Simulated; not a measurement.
Reactions of `CC1=[N+](C)[Zn-]([CH3])[N]1C`.

Computed with an electronic-structure code on PBE0-D4/def2-TZVP structures; ΔE is electronic, products minus reactants. CCSD(T)/CBS adds triple-zeta CCSD(T) − MP2 to the extrapolated MP2 energy (def2 sets, frozen cores). This one scheme is used for every species, atoms too. For atomizations the MP2-based limit and the directly extrapolated one differ by several kJ/mol either way, and by 10 to 25 for some Ge, Se and Sn compounds, so smaller differences from it don't rank the levels. Double bonds are as drawn, so ΔE can hold a change between cis and trans. Open shells (•) are unrestricted, without spin–orbit coupling. Spin–orbit coupling would lower the free atoms: a little for C. Bonds to Ge, Se, Zn are less sure, by a few kJ/mol each and by 10 to 20 or more in all where they break to atoms, as the def2 sets lack core-valence functions. Scalar relativity is left out up to krypton. Each species was taken in one conformer, which may not be the lowest.

Q: Order these by ΔE at CCSD(T)/CBS, lowest first. (An estimate is asked.)
A. `CC1=[N+](C)[Zn-]([CH3])[N]1C` + `[AlH2][SiH2]Cl` → `[CH3][Zn][SiH2]Cl` + `CC1=[N+](C)[AlH2-][N]1C`
B. `CC1=[N+](C)[Zn-]([CH3])[N]1C` + `N=CO` → `[CH3][Zn][O]C=N` + `C/N=C(\C)NC`
C. `CC1=[N+](C)[Zn-]([CH3])[N]1C` + `[NH2][AlH2]` → `[CH3][Zn][NH][AlH2]` + `C/N=C(\C)NC`
D. `CC1=[N+](C)[Zn-]([CH3])[N]1C` + `FC(F)(F)[SeH]` → `[CH3][Zn][Se]C(F)(F)F` + `C/N=C(\C)NC`
E. `CC1=[N+](C)[Zn-]([CH3])[N]1C` → 5 C• + 12 H• + 2 N• + Zn (atom)
F. `CC1=[N+](C)[Zn-]([CH3])[N]1C` + `C[O][AlH2]` → `C[O][Zn][CH3]` + `CC1=[N+](C)[AlH2-][N]1C`
G. `CC1=[N+](C)[Zn-]([CH3])[N]1C` + `N[SiH3]` → `[CH3][Zn][SiH2]N` + `C/N=C(\C)NC`
H. `CC1=[N+](C)[Zn-]([CH3])[N]1C` + `[AlH2][CH2][CH2][GeH3]` → `[CH3][Zn][CH2][CH2][GeH3]` + `CC1=[N+](C)[AlH2-][N]1C`

A: A (-32.3 kcal/mol), H (-24.4 kcal/mol), D (-11.4 kcal/mol), F (-4.1 kcal/mol), B (+6.7 kcal/mol), C (+10.2 kcal/mol), G (+16.7 kcal/mol), E (+1808.1 kcal/mol).

Largest T1 diagnostic: 0.017, for Zn (atom).

Wall times of runs on species here (6 to 20 atoms): PBE0-D4/def2-TZVP relaxation (17 runs), 4 s to 3.2 min each on 2 to 4 threads, plus one NVIDIA H100 GPU for 5 of the runs; PBE0-D4/def2-TZVP vibrational analysis (14 runs), 15 s to 3.3 min each on 2 to 4 threads, plus one NVIDIA H100 GPU for 3 of the runs. They ran on various AMD EPYC and Arm Neoverse processors (where recorded). Some hosts and some GPUs were shared, and the program was a development build.
